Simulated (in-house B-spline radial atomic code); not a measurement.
Checks on a self-consistent run for the actinium ion Ac⁶⁺, [Xe] 4f14 5d10 6s1 6p3 6f1. Computed with a B-spline radial code for spherical atoms: Dirac-Hartree-Fock, average of configuration, Fermi nucleus of rms radius 5.66974 fm.

```json
{"orbital": "1s1/2", "q": "2", "ε (Eh)": "-3953.85165", "<1/r>": "115.58", "<r²>": "0.000287322", "small-component weight": "0.11786"}
{"orbital": "2s1/2", "q": "2", "ε (Eh)": "-738.01377", "<1/r>": "29.03", "<r²>": "0.00425373", "small-component weight": "0.027619"}
{"orbital": "2p1/2", "q": "2", "ε (Eh)": "-709.90263", "<1/r>": "28.9402", "<r²>": "0.00295884", "small-component weight": "0.027707"}
{"orbital": "2p3/2", "q": "4", "ε (Eh)": "-590.32067", "<1/r>": "21.9195", "<r²>": "0.00412503", "small-component weight": "0.023745"}
{"orbital": "3s1/2", "q": "2", "ε (Eh)": "-188.96883", "<1/r>": "10.6084", "<r²>": "0.0274547", "small-component weight": "0.0094481"}
{"orbital": "3p1/2", "q": "2", "ε (Eh)": "-176.25749", "<1/r>": "10.5039", "<r²>": "0.0248055", "small-component weight": "0.0093867"}
{"orbital": "3p3/2", "q": "4", "ε (Eh)": "-148.65164", "<1/r>": "8.66128", "<r²>": "0.0309437", "small-component weight": "0.0082411"}
{"orbital": "3d3/2", "q": "4", "ε (Eh)": "-128.42926", "<1/r>": "8.54381", "<r²>": "0.0233982", "small-component weight": "0.0080962"}
{"orbital": "3d5/2", "q": "6", "ε (Eh)": "-122.78039", "<1/r>": "8.15864", "<r²>": "0.0250431", "small-component weight": "0.0078"}
{"orbital": "4s1/2", "q": "2", "ε (Eh)": "-50.54614", "<1/r>": "4.52331", "<r²>": "0.128495", "small-component weight": "0.0033525"}
{"orbital": "4p1/2", "q": "2", "ε (Eh)": "-44.84358", "<1/r>": "4.41238", "<r²>": "0.128972", "small-component weight": "0.003254"}
{"orbital": "4p3/2", "q": "4", "ε (Eh)": "-37.67924", "<1/r>": "3.80114", "<r²>": "0.156251", "small-component weight": "0.0028464"}
{"orbital": "4d3/2", "q": "4", "ε (Eh)": "-28.49769", "<1/r>": "3.61125", "<r²>": "0.157562", "small-component weight": "0.0026302"}
{"orbital": "4d5/2", "q": "6", "ε (Eh)": "-27.15877", "<1/r>": "3.47715", "<r²>": "0.166562", "small-component weight": "0.0025214"}
{"orbital": "5s1/2", "q": "2", "ε (Eh)": "-13.36421", "<1/r>": "1.94935", "<r²>": "0.57821", "small-component weight": "0.00099444"}
{"orbital": "5p1/2", "q": "2", "ε (Eh)": "-11.13090", "<1/r>": "1.84242", "<r²>": "0.633874", "small-component weight": "0.00091261"}
{"orbital": "5p3/2", "q": "4", "ε (Eh)": "-9.51982", "<1/r>": "1.6276", "<r²>": "0.763418", "small-component weight": "0.00078369"}
{"orbital": "4f5/2", "q": "6", "ε (Eh)": "-15.07346", "<1/r>": "3.18235", "<r²>": "0.165283", "small-component weight": "0.0021584"}
{"orbital": "4f7/2", "q": "8", "ε (Eh)": "-14.74028", "<1/r>": "3.13199", "<r²>": "0.16994", "small-component weight": "0.0021138"}
{"orbital": "5d3/2", "q": "4", "ε (Eh)": "-6.11198", "<1/r>": "1.41386", "<r²>": "0.980496", "small-component weight": "0.00061574"}
{"orbital": "5d5/2", "q": "6", "ε (Eh)": "-5.87062", "<1/r>": "1.36507", "<r²>": "1.0383", "small-component weight": "0.00058352"}
{"orbital": "6s1/2", "q": "1", "ε (Eh)": "-4.13964", "<1/r>": "0.871037", "<r²>": "2.57588", "small-component weight": "0.00027386"}
{"orbital": "6p1/2", "q": "1", "ε (Eh)": "-3.39245", "<1/r>": "0.791476", "<r²>": "3.05974", "small-component weight": "0.00023184"}
{"orbital": "6p3/2", "q": "2", "ε (Eh)": "-3.06123", "<1/r>": "0.712343", "<r²>": "3.62874", "small-component weight": "0.00019716"}
{"orbital": "6f5/2", "q": "0.42857", "ε (Eh)": "-1.24540", "<1/r>": "0.387896", "<r²>": "13.1171", "small-component weight": "7.4978e-05"}
{"orbital": "6f7/2", "q": "0.57143", "ε (Eh)": "-1.24040", "<1/r>": "0.385827", "<r²>": "13.2531", "small-component weight": "7.4316e-05"}
```

Electron-electron repulsion V_ee = 9023.3406 hartree.

(1) What total energy follows from the eigenvalues?

(2) Does the Dirac virial theorem hold?

(3) What diamagnetic shielding (Lamb formula) and susceptibility (Langevin formula) do the radii give?

Results:

(1) The eigenvalues count the repulsion twice, so E = Σqε - V_ee = -16728.718 - 9023.341 = -25752.059 hartree; the run printed -25752.059.

(2) For a point nucleus E = -2c²Σq·w, with w the small-component weight. Here Σq·w = 0.68516 and c = 137.0360, so the ratio E/(-2c²Σq·w) is 1.000732; the finite nucleus accounts for the departure from 1.

(3) σ = (α²/3)Σq<1/r> = 738.722/(3·137.036²) = 13113 ppm, and χ = -0.79199×10⁻⁶·Σq<r²> = -37.49×10⁻⁶ cm³/mol with Σq<r²> = 47.342 bohr². Both are non-relativistic formulas without the paramagnetism of open shells; for so heavy an element the full relativistic shielding is larger by tens of per cent and can be twice as large.

The calculation behind this took 1.3 s on one thread (processor not recorded).
